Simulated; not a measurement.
Polarisabilities and homonuclear dispersion coefficients (atomic units). Level of theory: non-relativistic Kohn-Sham, LDA (Slater exchange, VWN5 correlation), spin-polarised, spherical densities, point nucleus; open shells are filled with parallel spins first (a radial shooting solver on a logarithmic mesh with Libxc functionals). Response by self-consistent Sternheimer equations with the Hartree and adiabatic LDA kernel. For heavy and open-shell atoms this level of theory can miss by tens of per cent. "Uncoupled" leaves out the induced potential. Quadrupole and octupole values are given only where no p, d or f shell is open. The Sternheimer factor gamma scales a distant field gradient at the nucleus by 1 - gamma.

species  configuration  alpha1 (bohr^3)  alpha1, uncoupled  alpha2 (bohr^5)  alpha3 (bohr^7)      C6      C8  Sternheimer gamma  recommended alpha1
Ni        [Ar] 3d8 4s2            46.25              83.73                -                -   366.7       -                  -            49 +/- 3
Cu+          [Ar] 3d10            7.887              10.67            63.21            300.9   26.73   570.7              -7.77                   -
Zn2+         [Ar] 3d10            2.896              3.674            9.567            35.49   7.779   94.59              -9.93                   -
Ga3+         [Ar] 3d10            1.444              1.771            2.990            8.228   3.225   27.27              -8.77                   -
Ge4+         [Ar] 3d10           0.8473              1.019            1.266            2.691   1.618   10.47              -7.70                   -
As5+         [Ar] 3d10           0.5498             0.6520           0.6376            1.086  0.9134   4.780              -6.84                   -
Se6+         [Ar] 3d10           0.3815             0.4479           0.3595           0.5044  0.5590   2.447              -6.13                   -
Br7+         [Ar] 3d10           0.2777             0.3234           0.2193           0.2591  0.3625   1.359              -5.54                   -
Kr8+         [Ar] 3d10           0.2094             0.2424           0.1417           0.1436  0.2457  0.8025              -5.05                   -

Recommended values: Schwerdtfeger and Nagle, table of static dipole polarisabilities (2023 update), measured or computed.

Timing: 9 timed runs behind this took 0.79 to 5.3 s of wall time each (median 0.89 s), on one thread (processor not recorded).
